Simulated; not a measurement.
Reactions of C2H9BSi2, SMILES `C=CB[SiH2][SiH3]`.

Computed with an electronic-structure code on PBE0-D4/def2-TZVP structures; ΔE is electronic, products minus reactants. CCSD(T)/CBS is the MP2 limit (def2-TZVPP, def2-QZVPP) plus CCSD(T) − MP2 in def2-TZVPP, frozen cores. This one scheme is used for every species. Functionals use def2-TZVPP. For Br, Se outer-core shells are correlated without core-valence functions, which leaves a few kJ/mol of doubt a bond. Scalar relativity is left out up to krypton. Each species was taken in one conformer, which may not be the lowest. Close contacts that the SMILES don't draw, and that count in the energies: S···B 2.18 Å in `[SiH3][SiH2]BC=S`.

| reaction | PBE0-D4 (kcal/mol) | CCSD/CBS(def2) (kcal/mol) | CCSD(T)/CBS(def2) (kcal/mol) |
| --- | --- | --- | --- |
| `C=CB[SiH2][SiH3]` + `[NH2][AlH2]` → `[AlH2][NH][SiH2][SiH3]` + `BC=C` | -10.4 | -13.8 | -13.2 |
| `C=CB[SiH2][SiH3]` + H₂Se → `C=CB[SeH]` + disilane | -23.2 | -24.3 | -24.5 |
| `C=CB[SiH2][SiH3]` + `O[SiH2]O` → `O[SiH2]O[SiH2][SiH3]` + `BC=C` | -21.0 | -25.8 | -24.7 |
| `C=CB[SiH2][SiH3]` + HCl → `C=CBCl` + disilane | -25.6 | -26.8 | -26.5 |
| `C=CB[SiH2][SiH3]` + `S=CB(S)Cl` → `[SiH3][SiH2]BC=S` + `C=CB(S)Cl` | -9.8 | -5.5 | -7.1 |
| `C=CB[SiH2][SiH3]` → `CB1[SiH2]C[SiH2]1` | -15.6 | -11.9 | -12.1 |
| `C=CB[SiH2][SiH3]` + H₂S → `[SiH3][SiH2]BS` + ethylene | -19.2 | -18.6 | -19.0 |
| `C=CB[SiH2][SiH3]` + HBr → `C=CBBr` + disilane | -23.6 | -25.5 | -25.2 |
| `C=CB[SiH2][SiH3]` + CH₃OH → `COB[SiH2][SiH3]` + ethylene | -27.4 | -28.7 | -28.6 |
| `C=CB[SiH2][SiH3]` + H₂ → `BC=C` + disilane | -4.9 | -8.2 | -6.6 |

Largest T1 diagnostic: 0.020, for `[SiH3][SiH2]BC=S`.

Wall-clock times of runs on species here (2 to 14 atoms): PBE0-D4/def2-TZVPP single point (23 runs), 0.05 to 6.5 s each; PBE0-D4/def2-TZVP relaxation (23 runs), 0.15 to 96 s each; MP2/def2-QZVPP single point (15 runs), 4.9 to 57 s each; CCSD(T)/def2-TZVPP single point (23 runs), 0.1 s to 16 min each. They ran on 2 to 4 threads of various AMD EPYC, Arm Neoverse and Intel Xeon processors (where recorded). Some hosts were shared with other jobs. The program was a development build.
